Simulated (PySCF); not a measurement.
H3HfO3, charge +1, singlet, geometry from GFN2-xTB of the parent state (such geometries of metal compounds can be far from the true shape) (the multiplicity is a formal guess) (core potentials on Hf); SVWN5/def2-SVP (PySCF).

Input for PySCF:
```python
from pyscf import gto, scf, dft

mol = gto.M(
    atom='''
Hf    0.02003494   -0.04142502    0.04666408
O     1.50219233   -0.12177492   -1.07532677
H     1.50657928    0.40421577   -1.88523804
O    -0.47977780   -0.81968077    1.65944460
H    -1.34165278   -0.58759156    2.02775851
O    -1.11915871    1.14542333   -0.81548044
H    -0.83348867    1.53423643   -1.65143302
''',
    basis='def2-svp',
    ecp={'Hf': 'def2-svp'},
    charge=1,
    verbose=4,
)

mf = dft.RKS(mol)
mf.xc = 'lda,vwn'
mf.kernel()
```

What the program printed (banner, timings and long lists left out):

```
PySCF version 2.14.0

[INPUT] verbose = 4
[INPUT] num. atoms = 7
[INPUT] num. electrons = 38
[INPUT] charge = 1
[INPUT] spin (= nelec alpha-beta = 2S) = 0
[INPUT] symmetry False subgroup None
[INPUT] Mole.unit = angstrom
[INPUT] Symbol           X                Y                Z      unit          X                Y                Z       unit  Magmom
[INPUT]  1 Hf     0.020034940000  -0.041425020000   0.046664080000 AA    0.037860549522  -0.078281942505   0.088182331055 Bohr   0.0
[INPUT]  2 O      1.502192330000  -0.121774920000  -1.075326770000 AA    2.838732090122  -0.230121247641  -2.032073089713 Bohr   0.0
[INPUT]  3 H      1.506579280000   0.404215770000  -1.885238040000 AA    2.847022224144   0.763857100530  -3.562583575212 Bohr   0.0
[INPUT]  4 O     -0.479777800000  -0.819680770000   1.659444600000 AA   -0.906648642646  -1.548972164873   3.135895812888 Bohr   0.0
[INPUT]  5 H     -1.341652780000  -0.587591560000   2.027758510000 AA   -2.535356308461  -1.110387121506   3.831908230656 Bohr   0.0
[INPUT]  6 O     -1.119158710000   1.145423330000  -0.815480440000 AA   -2.114903451822   2.164536390387  -1.541034691540 Bohr   0.0
[INPUT]  7 H     -0.833488670000   1.534236430000  -1.651433020000 AA   -1.575065314228   2.899286663030  -3.120756120863 Bohr   0.0

nuclear repulsion = 142.384899215743
number of shells = 39
number of NR pGTOs = 150
number of NR cGTOs = 89
basis = def2-svp
ecp = {'Hf': 'def2-svp'}

******** <class 'pyscf.dft.rks.RKS'> ********
method = RKS
initial guess = minao
damping factor = 0
level_shift factor = 0
DIIS = <class 'pyscf.scf.diis.CDIIS'>
diis_start_cycle = 1
diis_space = 8
diis_damp = 0
SCF conv_tol = 1e-09
SCF conv_tol_grad = None
SCF max_cycles = 50
direct_scf = True
direct_scf_tol = 1e-13
XC library pyscf.dft.libxc version 7.1.2
    S. Lehtola, C. Steigemann, M. J. T. Oliveira, and M. A. L. Marques,  SoftwareX 7, 1–5 (2018)
XC functionals = lda,vwn
    P. A. M. Dirac,  Math. Proc. Cambridge Philos. Soc. 26, 376 (1930)
    F. Bloch,  Z. Phys. 57, 545 (1929)
    S. H. Vosko, L. Wilk, and M. Nusair,  Can. J. Phys. 58, 1200 (1980)
radial grids:
    Treutler-Ahlrichs [JCP 102, 346 (1995); DOI:10.1063/1.469408] (M4) radial grids

becke partition: Becke, JCP 88, 2547 (1988); DOI:10.1063/1.454033
pruning grids: <function nwchem_prune>
grids dens level: 3
symmetrized grids: False
atomic radii adjust function: <function treutler_atomic_radii_adjust>
small_rho_cutoff = 0
Set gradient conv threshold to 3.16228e-05
Initial guess from minao.
tot grids = 95464
init E= -261.268976594849
  HOMO = -0.609659274360115  LUMO = -0.406353389670041  gap/eV = 5.53223
cycle= 1 E= -273.142151167797  delta_E= -11.9  |g|= 1.29  |ddm|= 7.79
  HOMO = -0.297921173764366  LUMO = -0.269255041091665  gap/eV = 0.78005
cycle= 2 E= -270.654642757232  delta_E= 2.49  |g|= 3.28  |ddm|= 3.89
  HOMO = -0.455343926533683  LUMO = -0.267592397392718  gap/eV = 5.10898
cycle= 3 E= -273.292985417665  delta_E= -2.64  |g|= 0.809  |ddm|= 3.58
  HOMO = -0.488450664829298  LUMO = -0.339149252310587  gap/eV = 4.06270
cycle= 4 E= -273.452266056686  delta_E= -0.159  |g|= 0.228  |ddm|= 0.762
  HOMO = -0.487122332605118  LUMO = -0.358483564414694  gap/eV = 3.50044
cycle= 5 E= -273.447695914267  delta_E= 0.00457  |g|= 0.275  |ddm|= 0.32
  HOMO = -0.466741536740816  LUMO = -0.353560416125092  gap/eV = 3.07982
cycle= 6 E= -273.463226554834  delta_E= -0.0155  |g|= 0.0241  |ddm|= 0.217
  HOMO = -0.467932195519261  LUMO = -0.353713098332648  gap/eV = 3.10806
cycle= 7 E= -273.463387210396  delta_E= -0.000161  |g|= 0.0063  |ddm|= 0.0328
  HOMO = -0.468033107818087  LUMO = -0.35381426794914  gap/eV = 3.10805
cycle= 8 E= -273.46339378698  delta_E= -6.58e-06  |g|= 0.00434  |ddm|= 0.00793
  HOMO = -0.468046107674919  LUMO = -0.353834333672946  gap/eV = 3.10786
cycle= 9 E= -273.463397486175  delta_E= -3.7e-06  |g|= 0.000928  |ddm|= 0.0033
  HOMO = -0.468044615943246  LUMO = -0.353842171918874  gap/eV = 3.10761
cycle= 10 E= -273.463397667003  delta_E= -1.81e-07  |g|= 9.89e-05  |ddm|= 0.000676
  HOMO = -0.468040294399515  LUMO = -0.353845202605811  gap/eV = 3.10741
cycle= 11 E= -273.463397668942  delta_E= -1.94e-09  |g|= 9.75e-06  |ddm|= 9.19e-05
  HOMO = -0.468040283534577  LUMO = -0.35384499114824  gap/eV = 3.10741
cycle= 12 E= -273.463397668957  delta_E= -1.48e-11  |g|= 2.09e-06  |ddm|= 9.75e-06
  HOMO = -0.468040536591449  LUMO = -0.353844862544324  gap/eV = 3.10742
Extra cycle  E= -273.463397668955  delta_E= 1.82e-12  |g|= 4.45e-06  |ddm|= 4.84e-06
converged SCF energy = -273.463397668955
```
